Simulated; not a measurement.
Reactions of H$_{6}$N$_{3}$OTa (`[NH2][Ta]([NH2])([NH2])=[O]`).

Isolated molecules relaxed with PBE0-D4/def2-TZVP; ΔE leaves out vibrations. CBS: MP2 limit from def2 TZ/QZ plus the TZ coupled-cluster correction, frozen cores. This one scheme is used for every species. def2 core potentials past Kr. For Ta outer-core shells are correlated without core-valence functions, which leaves a few kJ/mol of doubt a bond. One conformer a species, not always the lowest.

(1) Order these by ΔE at CCSD(T)/CBS, lowest first. (Best estimate.)
A. `[NH2][Ta]([NH2])([NH2])=[O]` + `OC1CC1` → `[NH2][Ta]([NH2])(=[O])[OH]` + `NC1CC1`
B. `[NH2][Ta]([NH2])([NH2])=[O]` + H₂O → `[NH2][Ta]([NH2])(=[O])[OH]` + NH₃
C. `[NH2][Ta]([NH2])([NH2])=[O]` + H–F → `[NH2][Ta]([NH2])(=[O])[F]` + NH₃

Largest T1 diagnostic: 0.020, for `[NH2][Ta]([NH2])(=[O])[F]`.

Results:

(1) C (-90.8 kJ/mol), A (-72.6 kJ/mol), B (-53.1 kJ/mol).

Wall-clock times of runs on species here: PBE0-D4/def2-TZVP vibrational analysis (8 runs), 0.8 s to 3.8 min each. They ran on 2 to 4 threads of various AMD EPYC, Arm Neoverse and Intel Xeon processors (where recorded). Some shared hosts; development build.
